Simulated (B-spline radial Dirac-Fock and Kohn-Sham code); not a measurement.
Widths and yields of inner-shell holes in Th³⁺

System: the Th³⁺ ion, [Rn] 5f1, inside a Watson sphere of charge -3 and radius 1.6 Å (a model of the Madelung potential; inside it an electron's potential energy is raised by 27.0 eV).

These are calculated numbers from an atomic code on a B-spline grid; the model is one-electron (LDA, Dirac) transition rates at Dirac-Fock energies.

Partial widths are in eV. Coster-Kronig decay leaves a hole in the same principal shell; its rates are the weakest part of the model, often 1.5 to 2.5 times too large and more for N holes. Holes without an open Auger channel, or with an unreliable SCF state, are not listed.

| hole | radiative | Auger | Coster-Kronig | total | fluorescence yield | lifetime (fs) |
| --- | --- | --- | --- | --- | --- | --- |
| K (1s) | 83.2 | 1.98 | 0 | 85.1 | 0.977 | 0.00773 |
| L1 (2s) | 2.20 | 2.21 | 11.8 | 16.2 | 0.136 | 0.0407 |
| L2 (2p1/2) | 3.79 | 3.09 | 0.840 | 7.72 | 0.491 | 0.0853 |
| L3 (2p3/2) | 3.22 | 4.47 | 0 | 7.69 | 0.419 | 0.0856 |
| M1 (3s) | 0.101 | 1.57 | 17.6 | 19.3 | 0.00522 | 0.0341 |
| M2 (3p1/2) | 0.110 | 1.68 | 12.7 | 14.5 | 0.00760 | 0.0455 |
| M3 (3p3/2) | 0.122 | 2.30 | 8.75 | 11.2 | 0.0109 | 0.0589 |
| M4 (3d3/2) | 0.154 | 3.12 | 0.224 | 3.49 | 0.0441 | 0.188 |
| M5 (3d5/2) | 0.143 | 3.32 | 0 | 3.47 | 0.0413 | 0.190 |
| N1 (4s) | 0.00548 | 0.386 | 13.5 | 13.9 | ? | ? |
| N2 (4p1/2) | 0.00699 | 0.420 | 14.1 | 14.5 | 0.000481 | 0.0453 |
| N3 (4p3/2) | 0.00493 | 0.471 | 8.71 | 9.19 | 0.000536 | 0.0716 |
| N4 (4d3/2) | 0.00354 | 0.569 | 5.48 | 6.05 | 0.000585 | 0.109 |
| N5 (4d5/2) | 0.00277 | 0.650 | 5.59 | 6.24 | 0.000445 | 0.106 |
| N6 (4f5/2) | 9.33e-05 | 0.170 | 0 | 0.171 | 0.000547 | 3.86 |
| N7 (4f7/2) | 8.52e-05 | 0.204 | 0 | 0.204 | 0.000417 | 3.22 |

Q: What are the fluorescence yield and the lifetime of the N1 (4s) hole?

A: The yield is the radiative width over the total, 0.000394, and the lifetime is ħ/Γ = 0.0474 fs.
